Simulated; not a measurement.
Results of a calculation; reference values are marked as such.
Problem. These are the eigenvalues of the occupied orbitals of an atom or ion with whole-number occupations (eV). Code: a radial shooting solver on a logarithmic mesh with Libxc functionals. Model: Dirac Kohn-Sham, LDA (Slater exchange, Perdew-Wang correlation), spin-unpolarised, spherical densities, finite nucleus; Fermi nuclear charge, rms radius of each element as measured or else 0.836 A^(1/3) + 0.57 fm.

| orbital | eigenvalue |
|---|---|
| 1s1/2 | -135009.6 |
| 2s1/2 | -25841.43 |
| 2p1/2 | -25016.14 |
| 2p3/2 | -19755.81 |
| 3s1/2 | -6651.614 |
| 3p1/2 | -6265.414 |
| 3p3/2 | -5033.549 |
| 3d3/2 | -4419.139 |
| 3d5/2 | -4178.590 |
| 4s1/2 | -1753.426 |
| 4p1/2 | -1574.258 |
| 4p3/2 | -1242.709 |
| 4d3/2 | -957.4058 |
| 4d5/2 | -897.8779 |
| 4f5/2 | -521.6030 |
| 4f7/2 | -505.2850 |
| 5s1/2 | -399.0878 |
| 5p1/2 | -325.7280 |
| 5p3/2 | -240.9430 |
| 5d3/2 | -133.1360 |
| 5d5/2 | -120.5487 |
| 6s1/2 | -55.9046 |
| 6p1/2 | -34.3243 |
| 6p3/2 | -21.3852 |
| 5f5/2 | -4.8562 |
| 7s1/2 | -4.1737 |
| 5f7/2 | -3.2486 |

Which element is it, and in what charge state? The configuration may be excited. Open shells, if any, fill j = l - 1/2 first.

Solution. Z = 98, californium, charge 0: Cf in [Rn] 5f10 7s2. The list shows which subshells hold electrons but not how many an open one holds; the 1s level, -4961.5 hartree, gives Z - s = 99.6 by -(Z - s)^2/2, which with screening and relativity narrows Z to a few neighbours, and the depths of the outer levels then fix element, charge and occupations together.

Run time: the run behind this took 0.24 s of wall time on one thread (processor not recorded).
